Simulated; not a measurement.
**A barrier at the coupled-cluster level**

Start structure (C₂H₁₀SSi, closed shell), relaxed at PBE0-D4/def2-TZVP:

Si1  (-0.668, -0.953, 1.286)
S2  (0.965, -2.112, 0.528)
H3  (-1.703, -0.771, 0.233)
H4  (-1.227, -1.800, 2.370)
C5  (-0.127, 0.708, 1.938)
H6  (-0.410, -0.186, -2.185)
C7  (0.306, 0.600, -2.424)
H8  (1.277, -1.237, -0.444)
H9  (0.319, 1.312, 1.144)
H10  (-0.983, 1.256, 2.340)
H11  (0.614, 0.587, 2.731)
H12  (-0.074, 1.199, -3.250)
H13  (0.451, 1.242, -1.554)
H14  (1.258, 0.154, -2.712)
(Å)

The step: CH₆SSi ([CH3][SiH2][SH]) + CH₄ → C₂H₈Si (C[SiH2]C) + H₂S; bonds formed: Si1–C7, S2–H6; bonds broken: Si1–S2, H6–C7. Program: an electronic-structure code. Basis: def2-TZVPP and def2-QZVPP. Cores are frozen in the correlated methods. Extrapolation: Hartree–Fock as exp(−7.88 √X), correlation as X^−2.97. Energies below are by CCSD(T) at an estimated basis limit (MP2 extrapolated from triple and quadruple zeta, plus CCSD(T) − MP2 in triple zeta).

(1) What are the electronic barrier and the energy of the step, from the start structure to the end structure? (To be estimated.)

No T1 diagnostic of these runs exceeds 0.011. The start structure is not quite a true minimum (one mode of 30i cm⁻¹).

Answers

(1) The calculation gives: Barrier 295.6 kJ/mol; step energy 64.7 kJ/mol (uphill); reverse barrier, their difference, 230.9 kJ/mol. Barrier and step energy count from the start structure, the reverse barrier from the end structure.

The saddle point: One imaginary mode of 905i cm⁻¹.
```tsv
pair	start (Å)	saddle (Å)	end (Å)
Si1–C7	4.14	2.16	1.87
S2–H6	3.60	1.81	1.34
Si1–S2	2.14	2.59	4.08
H6–C7	1.09	1.29	3.65
```

Zero-point energy (harmonic, PBE0-D4): ZPE is 285.3 kJ/mol at the start and 278.4 kJ/mol at the saddle, so the barrier goes from 295.6 to 288.7 kJ/mol.

Labels in which every atom is bracketed show which atoms are joined, not bond orders.

For scale, one of the runs: CCSD(T)/def2-TZVPP, 286 basis functions, launched by `dft run in.yaml --threads 8 --pin off --events-out ev --progress --plain --max-ram 19148MiB`. Time: 37 s of wall clock on 8 CPU threads of an Intel Xeon 6975P-C; the host was shared. Peak host memory: 8.8 GiB.
